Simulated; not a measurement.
Reactions of C$_{2}$H$_{4}$BCl$_{2}$N (`CB(Cl)N=CCl`).

Calculated with an electronic-structure code (gas phase, PBE0-D4/def2-TZVP geometries, no zero-point term in ΔE). CBS: MP2 limit from def2 TZ/QZ plus the TZ coupled-cluster correction, frozen cores. This one scheme is used for every species, atoms too. For atomizations the MP2-based limit and the directly extrapolated one differ by several kJ/mol either way, and by 10 to 25 for some Ge, Se and Sn compounds, so smaller differences from it don't rank the levels. Double bonds are as drawn, so ΔE can hold a change between cis and trans. Functionals use def2-TZVPP. Open shells (•) are unrestricted, without spin–orbit coupling. Spin–orbit coupling would lower the free atoms: a little for B, C, Cl. Elements past krypton have def2 core potentials. Bonds to Br, In are less sure, by a few kJ/mol each and by 10 to 20 or more in all where they break to atoms, as the def2 sets lack core-valence functions. Scalar relativity is left out up to krypton. Each species was taken in one conformer, which may not be the lowest.

```csv
reaction,CCSD(T)/CBS(def2) (kJ/mol)
`CB(Cl)/N=C\Cl` + `C/N=C(\C)NC` → `CC1=[N+](C)[B-](C)(Cl)N1C` + `N=CCl`,?
`CB(Cl)/N=C\Cl` + `[CH3][InH2]` → `C[B](Cl)[InH2]` + `C/N=C/Cl`,147
`CB(Cl)/N=C\Cl` + `[SiH3]N[SiH3]` → `CB(Cl)N([SiH3])[SiH3]` + `N=CCl`,-19
`CB(Cl)/N=C\Cl` + HBr → `CB(Cl)Br` + `N=CCl`,14
`CB(Cl)/N=C\Cl` → B• + 2 C• + 2 Cl• + 4 H• + N•,?
`CB(Cl)/N=C\Cl` + `CCF` → `CB(Cl)CF` + `C/N=C/Cl`,125
`CB(Cl)/N=C\Cl` + `CC(=O)O` → `CB(Cl)OC(C)=O` + `N=CCl`,-6
`CB(Cl)/N=C\Cl` + `O=C=N[SiH3]` → `CB(Cl)N=C=O` + `[SiH3]/N=C/Cl`,30
`CB(Cl)/N=C\Cl` + H₂ → `CBCl` + `N=CCl`,?
`CB(Cl)/N=C\Cl` + CH₃NH₂ → `CNB(C)Cl` + `N=CCl`,-46
```

**Question.** Fill in the missing values. (Best estimate.)

**Answer.** Computed: `CB(Cl)/N=C\Cl` + `C/N=C(\C)NC` → `CC1=[N+](C)[B-](C)(Cl)N1C` + `N=CCl`: -22.5 kJ/mol; `CB(Cl)/N=C\Cl` → B• + 2 C• + 2 Cl• + 4 H• + N•: +3915.6 kJ/mol; `CB(Cl)/N=C\Cl` + H₂ → `CBCl` + `N=CCl`: +76.0 kJ/mol.

Largest T1 diagnostic: 0.016, for `O=C=N[SiH3]`.

Wall times of runs on species here (2 to 21 atoms): PBE0-D4/def2-TZVPP single point (22 runs), 0.05 to 25 s each on 2 to 4 threads, plus one NVIDIA H100 GPU for 3 of the runs; PBE0-D4/def2-TZVP vibrational analysis (20 runs), 0.15 s to 5.3 min each on 2 to 4 threads, plus one NVIDIA H100 GPU for 2 of the runs. They ran on various AMD EPYC, Arm Neoverse and Intel Xeon processors (where recorded). Some hosts and some GPUs were shared, so the times are rough. The program was a development build.
